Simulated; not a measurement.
Program: an electronic-structure code.

Input:

```yaml
crystal:
  periodic: [false, false, false]
  atoms:
    - { symbol: C, position_ang: [-0.946834, 1.35979, -0.997755] }
    - { symbol: C, position_ang: [0.041979, 0.643743, -0.455371] }
    - { symbol: "N", position_ang: [-0.195757, -0.472918, 0.319285] }
    - { symbol: Si, position_ang: [0.658436, -1.548555, 1.120092] }
    - { symbol: H, position_ang: [-0.736082, 2.235109, -1.601657] }
    - { symbol: H, position_ang: [-1.983015, 1.078618, -0.841785] }
    - { symbol: H, position_ang: [1.076654, 0.952505, -0.629805] }
    - { symbol: H, position_ang: [2.138353, -1.62943, 1.250212] }
    - { symbol: H, position_ang: [-0.053744, -2.618852, 1.836793] }
basis:
  gaussian: { orbitals: "6-31G*" }
hamiltonian:
  xc: cam_b3lyp
neb:
  order_check: false
  images: 7
  f_tol: 0.05
  max_iterations: 8
  spring: { min: 2.0, max: 10.0 }
  final_atoms:
    - { symbol: C, position_ang: [-0.946834, 1.35979, -0.997755] }
    - { symbol: C, position_ang: [0.041979, 0.643743, -0.455371] }
    - { symbol: "N", position_ang: [-0.195757, -0.472918, 0.319285] }
    - { symbol: Si, position_ang: [0.658436, -1.548555, 1.120092] }
    - { symbol: H, position_ang: [-0.736082, 2.235109, -1.601657] }
    - { symbol: H, position_ang: [-1.983015, 1.078618, -0.841785] }
    - { symbol: H, position_ang: [1.076654, 0.952505, -0.629805] }
    - { symbol: H, position_ang: [2.138353, -1.62943, 1.250212] }
    - { symbol: H, position_ang: [-0.053744, -2.618852, 1.836793] }
  initial_path: idpp
```

Launched with:

```bash
$ dft run input.yaml --threads 2 --pin off --max-ram 3072MiB --backend cpu --events-out ev --progress --plain --runs-dir out
```

Task: Does this input run?

Result: The input was rejected before any iteration.

```
Error: invalid value for `neb.final_atoms`: is identical to crystal.atoms — the two endpoints must differ for a path to exist
```

Time and hardware: the CAM-B3LYP/6-31G* path search behind this (9 atoms in its input) lasted 0.02 s of wall time on 2 threads of Arm Neoverse V1. The host was shared, so the time is rough. The program was a development build.
